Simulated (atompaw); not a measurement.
# PBEsol PAW (atompaw) dataset for arsenic, scalar-relativistic all-electron reference.

Input for atompaw 4.2.0.5:

```
As 33
GGA-PBESOL scalarrelativistic loggrid 1500 logderivrange -5 5 251
4 4 3 0 0 0
4 1 0
0 0 0
c
c
c
v
c
c
v
c
1
1.85 1.65 1.40 1.20
y
-2.6
n
y
-1.65
n
custom rrkj gramschmidtortho sinc
2 0 ultrasoft
1.20
1.20
1.85
1.85
PWSCFOUT
UPFDX 0.0125d0 UPFXMIN -7.d0 UPFZMESH 33.d0
END
```

Command:

```bash
atompaw < As.input > As.log
```

Output (summary file):

```
[... start of the log left out ...]
   4  1      0.0000000E+00 -2.4161426E+00

 Total energy
   Total                    :    -4514.38386628983517
   Valence                  :     -168.52867766196357

 PAW parameters:
       lmax =            1
         rc =    1.8536732446462088
        irc =         1054
   rc_shape =    1.6609988455633384
    rc_vloc =    1.4029387875095733
    rc_core =    1.2051448576681847
   Vloc: Non norm-conserving form with l= 2;e=   0.0000E+00
   Projector type: RRKJ pseudization + Gram-Schmidt ortho.
   Sinc^2 compensation charge shape zeroed at   1.6610E+00

 Number of basis functions     4
 No.   n  nodes  l      Energy         Cp coeff         Occ
  1    4    3    0   -0.3267918E+01  0.1000000E+01  0.2000000E+01
  2  999    4    0   -0.2600000E+01  0.3617656E-03  0.0000000E+00
  3    4    2    1   -0.2416143E+01  0.1000000E+01  0.0000000E+00
  4  999    3    1   -0.1650000E+01 -0.6158467E-03  0.0000000E+00

 Eigenvalues of overlap operator (in the basis of projectors):
    1       -5.64814235E+02
    2        3.73884825E-02
    3        6.17301179E-01
    4        7.77796223E+00

The overlap operator has at least one negative eigenvalue!
It might be not positive definite...
Program is stopping.
This probably means that your projectors are too similar
or that your PAW basis is incomplete.
Advice: try to change your input parameters (f.i. : reference energies).
```

The run stopped because the overlap operator built from these waves and projectors is not positive definite.

The run took about 2.2 s on one core of a shared server CPU.
